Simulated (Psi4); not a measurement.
Here is a job for Psi4 on the 2-thienyl radical, C4H3S, with the C–H bond next to sulfur stretched to 1.3 times its relaxed length.
```
memory 2 GB

molecule mol {
0 2
S    -0.001278    0.069702    1.208785
C    -0.013168    1.239108   -0.025403
C     0.012472   -1.172755    0.003953
C    -0.007548    0.763026   -1.278749
C     0.007617   -0.663850   -1.254019
H     0.026491   -2.507533    0.403457
H    -0.013397    1.350421   -2.176654
H     0.014348   -1.259319   -2.149869
}

set {
  basis pcseg-1
  reference uks
}

energy('r2scan')
print_variables()
```

Q: What does this run give for the number of basis functions, nuclear repulsion energy, total energy, <S^2>, dipole moment?

A: 
number of basis functions: 89
nuclear repulsion energy: 192.0170 Eh
total energy: -552.1065 Eh
<S^2>: 0.765
dipole moment: 1.08 D

These values belong to the state on which the SCF converged, which isn't shown to be the lowest.
